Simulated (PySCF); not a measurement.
**Diatomics of Na with the halogens**

PBE0 with double-zeta basis sets in PySCF, for the lowest determinant that a PBE0 search found; no spin–orbit coupling. De refers to high-spin ground-configuration atoms. A positive dipole means M(−)Na(+).

```tsv
M	basis	state (unpaired electrons)	Re (Å)	ωe (cm⁻¹)	De (eV)	μ (D)
F	def2-SVPD	singlet (closed shell)	1.940	531	4.77	8.27
Cl	def2-SVP	singlet (closed shell)	2.338	387	4.01	8.22
Br	pcseg-1	singlet (closed shell)	2.508	301	3.66	8.88
I	def2-SVP	singlet (closed shell)	2.721	254	3.22	8.99
At	def2-SVP	singlet (closed shell)	2.801	236	2.98	8.74
```

The shortest bond is that of NaF (1.940 Å), the longest that of NaAt (2.801 Å).

The rows differ in basis set, which adds steps of its own.

Relativity is treated differently too: F no relativity; Cl no relativity; Br no relativity; I scalar-relativistic core potentials; At scalar-relativistic core potentials.

Down a group bonds as a rule get longer and wavenumbers fall, partly through the reduced mass; this series shows no clear exception.

Spin–orbit coupling is left out, which matters for elements this heavy, above all for dissociation energies.
